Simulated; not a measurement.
The gradient vanishes at this geometry of [TiH(OH)4]− (point group Cs).

```xyz
10

Ti    -0.2517     0.2517     0.1409
H     -0.4558     0.4559     1.8392
O      1.6949     0.2147    -0.0087
H      2.1512    -0.6290     0.0258
O     -0.0911     2.0306    -0.4628
H      0.8388     2.2699    -0.5437
O     -2.0308     0.0911    -0.4623
H     -2.2702    -0.8388    -0.5433
O     -0.2147    -1.6949    -0.0090
H      0.6291    -2.1510     0.0243
```
Charge -1, spin multiplicity 1.

Q: Is this stationary point a minimum or a saddle point for B3LYP (VWN5)-D3(BJ)/def2-TZVPD, restricted as run? Give the evidence from the Hessian.

A: First-order saddle, 114i cm⁻¹. Modes (cm⁻¹): 114i, 110, 215, 216, 217, 318, 391, 402, 452, 463, 489, 533 (the lowest ones). The lowest imaginary mode moves mainly H4, H10. Stepping along it and relaxing lowers the energy by 4.76 kcal/mol: the bonds are kept, in a shape that is distorted trigonal bipyramidal, trans O/O (that point against this one: O–Ti 1.88/1.89/1.95 against 1.89/1.95 Å; H–Ti 1.78 against 1.72 Å; sorted bond angles differing by up to 38°; H–O–Ti–O torsions 0/4/88° against 5/9/76°), and the point group is then Cs (minimum). The finite-difference Hessian keeps the D3 coordination weights fixed.
